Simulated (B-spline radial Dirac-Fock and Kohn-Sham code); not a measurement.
Elastic scattering of 157 keV electrons by the free astatine atom

Model: relativistic (Dirac) partial waves in the static field of the Dirac-Fock atom with Furness-McCarthy exchange, without polarisation or absorption potentials. Program: an atomic code on a B-spline grid.

| θ (°) | dσ/dΩ (Å²/sr) | Sherman function |
| --- | --- | --- |
| 0 | 269 | 0.000 |
| 10 | 0.0480 | 0.001 |
| 20 | 0.00411 | 0.011 |
| 30 | 0.000984 | 0.022 |
| 40 | 0.000375 | 0.020 |
| 50 | 0.000187 | -0.008 |
| 60 | 0.000110 | -0.060 |
| 70 | 7.11e-05 | -0.129 |
| 80 | 4.93e-05 | -0.209 |
| 90 | 3.60e-05 | -0.291 |
| 100 | 2.73e-05 | -0.367 |
| 110 | 2.15e-05 | -0.428 |
| 120 | 1.74e-05 | -0.466 |
| 130 | 1.45e-05 | -0.474 |
| 140 | 1.25e-05 | -0.446 |
| 150 | 1.11e-05 | -0.379 |
| 160 | 1.02e-05 | -0.276 |
| 170 | 9.72e-06 | -0.146 |
| 180 | 9.55e-06 | 0.000 |

Question: What integrated cross sections go with this distribution?

Answer: The total elastic cross section is 0.198 Å², the first transport cross section 0.000833 Å² and the second, weighted with (3/2) sin²θ, 0.00189 Å². The mean deflection is ⟨1 − cos θ⟩ = 0.00421, and 0.061 % of the collisions scatter beyond 90°.

Values without a named source are computed, but for edge energies of neutral atoms, which are taken from tables.
